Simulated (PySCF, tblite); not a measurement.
Isomers of C4H6FPS, one GFN2-xTB conformer each. Single-point energies are computed at PBE0/pcSseg-1 (PySCF, gas phase, no added dispersion term), electronic only.

Question: Rank them by PBE0/pcSseg-1 energy, lowest first (kJ/mol).
A. `[F:1][C:2]1=[CH:3][CH2:4][CH2:5][P@H:6]1=[S:7]` with C2–C3–C4–C5 -16°, C3–C4–C5–P6 21°, C4–C5–P6–S7 -143°, F1–C2–P6–C5 -170°
B. `[F:1][C:2]1=[CH:3][CH2:4][P@@H:5](=[S:6])[CH2:7]1` with C2–C3–C4–P5 16°, C3–C4–P5–S6 -149°, C4–P5–C7–C2 21°, F1–C2–C7–P5 165°

Answer: B (0.0), A (29.0).

GFN2-xTB itself gives, in the same order: 0.0, 18.7. Both levels put the same isomer lowest.

Which frontier levels, dipoles and rotational constants go with these structures?

| SMILES | HOMO (eV, PBE0/pcSseg-1) | LUMO (eV) | dipole (D) | A, B, C (MHz) |
| --- | --- | --- | --- | --- |
| FC1=CC[P@@H](=S)C1 | -6.87 | -0.27 | 3.07 | 4797, 1028, 888.6 |
| FC1=CCC[P@H]1=S | -6.80 | -0.72 | 5.34 | 2649, 1552, 1049 |

What happens when harmonic zero-point energies from GFN2-xTB frequencies are added?

```csv
SMILES,ZPE (kJ/mol),electronic (kJ/mol),with ZPE (kJ/mol)
FC1=CC[P@@H](=S)C1,233.8,0.0,0.0
FC1=CCC[P@H]1=S,236.2,29.0,31.4
```

The zero-point energies span 2.4 kJ/mol. The order is unchanged.

As an exercise, what shares would exp(−E/RT) give at 1000 K from these electronic energies alone (no entropy, no degeneracies)?

RT = 8.314 kJ/mol: FC1=CC[P@@H](=S)C1 97.0 %, FC1=CCC[P@H]1=S 3.0 %.

Cost: of two of the runs behind this (PBE0/pcSseg-1 NMR shielding; inputs of 13 atoms), the shorter took 59 s of wall time and the longer 72 s, on one thread (processor not recorded).
